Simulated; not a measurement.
Two isomers of C3H7ClSi: A = `C[Si]1(Cl)CC1`, B = `CC1(Cl)C[SiH2]1`.

Gas-phase electronic energies from the program, PBE0-D4/def2-TZVP geometries. CCSD(T)/CBS is the MP2 limit (def2-TZVPP, def2-QZVPP) plus CCSD(T) − MP2 in def2-TZVPP, frozen cores. DFT in def2-TZVPP.

A:

Z-matrix (Å, degrees):
```
C
Si 1 1.851
H 1 1.092 2 109.3
H 1 1.092 2 110.8 3 -119.8
H 1 1.092 2 110.8 3 119.8
Cl 2 2.052 1 111.4 3 179.9
C 2 1.827 1 123.6 3 31.0
C 2 1.827 1 123.6 3 -31.2
H 7 1.085 2 119.9 1 145.8
H 7 1.086 2 120.5 1 -2.1
H 8 1.086 2 120.4 1 2.1
H 8 1.085 2 120.0 1 -145.8
```

B:

Z-matrix (Å, degrees):
```
C
C 1 1.502
H 1 1.094 2 110.1
H 1 1.095 2 110.6 3 -119.5
H 1 1.091 2 111.2 3 119.8
Cl 2 1.777 1 112.1 3 -178.5
C 2 1.535 1 117.2 3 47.3
Si 2 1.861 1 123.0 3 -29.7
H 7 1.087 2 115.2 1 -1.8
H 7 1.085 2 115.9 1 133.4
H 8 1.479 2 118.5 1 2.3
H 8 1.475 2 119.2 1 -148.0
```

Problem. Which is lower in electronic energy at CCSD(T)/CBS, and by how much? (Best estimate.)

Solution. The program gave: A, by 47.0 kcal/mol.

Problem. Give E(B) − E(A) in kcal/mol with PBE-D4, HF/def2-TZVPP, MP2/def2-TZVPP, CCSD(T)/def2-TZVPP, ωB97M-V, r2SCAN-D4, PBE0-D4. (Estimate.)

Solution. The calculation gave: PBE-D4 45.8, HF/def2-TZVPP 49.9, MP2/def2-TZVPP 47.7, CCSD(T)/def2-TZVPP 46.7, ωB97M-V 48.2, r2SCAN-D4 48.6, PBE0-D4 47.5. None reverses the order clearly.

Largest T1 diagnostic: 0.011.

From PBE to PBE0 (25 % exact exchange), in def2-TZVPP and without D4, E(B) − E(A) moves by +1.6 kcal/mol. The D4 term adds −0.8 kcal/mol with B3LYP and −0.4 kcal/mol with PBE0; it sums over pairs of atoms, weighted by their polarisabilities, and B3LYP, whose exchange is more repulsive, gets the larger term.

B3LYP here is the variant with VWN-RPA as its local correlation; programs differ in this.

Wall times of runs on species here (12 atoms): PBE-D4/def2-TZVPP single point (2 runs), 2.4 to 2.5 s each; PBE0-D4/def2-TZVPP single point (2 runs), 3 to 3.6 s each; r2SCAN-D4/def2-TZVPP single point (2 runs), 3.9 to 4.5 s each; PBE0-D4/def2-TZVP relaxation (2 runs), 18 to 28 s each; MP2/def2-QZVPP single point (2 runs), 21 to 29 s each; CCSD(T)/def2-TZVPP single point (2 runs), 2.1 to 2.6 min each. They ran on 4 threads of Arm Neoverse V2 or Intel Xeon Platinum 8488C. The hosts were shared, so the times are rough. The program was a development build.
